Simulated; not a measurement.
The numbers below are computed, except where a source is named.
All-electron atom: As2+ in [Ar] 3d9 4s2 4p1 5s1 (not the ground configuration). Level of theory: Dirac Kohn-Sham, LDA (Slater exchange, VWN5 correlation), spin-unpolarised, spherical densities, point nucleus; open shells fill j = l - 1/2 first (a radial shooting solver on a logarithmic mesh with Libxc functionals).

Normalised radial functions P(r) = r R(r) (large component), r in bohr:

```
   r/bohr * 4s1/2, o 5s1/2 (the largest magnitude, 0.844, reaches the edge; | marks zero, & curves that meet)
 0.001759                             o*
  0.00271                             |&
 0.004141                             |o*
 0.006379                             |o *
 0.009826                             | o *
  0.01501                             | o  *
  0.02313                             | o  *
  0.03562                             | o *
  0.05444                             o*
  0.08385                        *  o |
   0.1292                    *    o   |
   0.1974                        *  o |
    0.304                             |  o   *
   0.4683                             |     o       *
   0.7155                             &
    1.102       *           o         |
    1.698  *                    o     |
    2.594                *            |          o
    3.996                           * |                  o
    6.155                             *       o
    9.405                             *o
```

4s1/2: eigenvalue -41.217 eV, 3 radial nodes at r = 0.0585, 0.240, 0.722 bohr, <r> = 1.69 bohr, 90 % of the charge inside 2.47 bohr. 5s1/2: eigenvalue -13.461 eV, 4 radial nodes at r = 0.0585, 0.239, 0.702, 2.00 bohr, <r> = 3.99 bohr, 90 % of the charge inside 5.66 bohr.

The calculation behind this took 0.11 s (wall time) on one thread (processor not recorded).
